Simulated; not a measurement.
## Which method gave which barrier?

Saddle point of CH₇FSSi, singlet (CH₆SSi ([CH3][SiH2][SH]) + HF → CH₅FSi ([CH3][SiH2][F]) + H₂S; bonds formed: Si1–F7, S2–H6; bonds broken: Si1–S2, H6–F7), PBE0-D4/def2-TZVP structure:

```
11
angstrom
Si -0.6000 0.2359 -0.4024
S 0.8419 -1.7441 -0.5605
H -0.5834 0.4482 -1.8656
H -1.8413 0.8245 0.1762
C 0.7166 1.2037 0.5155
H -0.7773 -1.9650 -0.4405
F -1.7237 -1.3768 -0.3300
H 1.0646 -1.8585 0.7595
H 0.4299 2.2606 0.5127
H 0.7659 0.8873 1.5614
H 1.7067 1.0843 0.0737
```

Computed with an electronic-structure code (basis: def2-TZVPP, with def2-QZVPP for the basis limit); correlated methods freeze the cores. Extrapolation: Hartree–Fock as exp(−7.88 √X), correlation as X^−2.97. Four methods, as single points on the PBE0-D4 structures, gave these electronic barriers from the start structure: 18.31, 26.90, 31.46, 46.87 kcal/mol.

(1) The methods were, in alphabetical order, HF, MP2, r2SCAN-D4, SPW92. Which gave which? (Judge from chemistry; the calculation decides.)

No T1 diagnostic of these runs exceeds 0.013.

Results:

(1) By the calculation: SPW92 18.31; r2SCAN-D4 26.90; MP2 31.46; HF 46.87 kcal/mol. For comparison, CCSD(T) at an estimated basis limit (MP2 extrapolated from triple and quadruple zeta, plus CCSD(T) − MP2 in triple zeta) gives 32.78 kcal/mol.

Labels in which every atom is bracketed show which atoms are joined, not bond orders.

For scale, one of the runs: CCSD(T)/def2-TZVPP, 244 basis functions, launched by `dft run in.yaml --threads 4 --pin off --events-out ev --progress --plain --max-ram 9574MiB`. The run took 2.3 min on 4 CPU threads of an Intel Xeon (shared host), with 4.7 GiB of host memory at its peak.
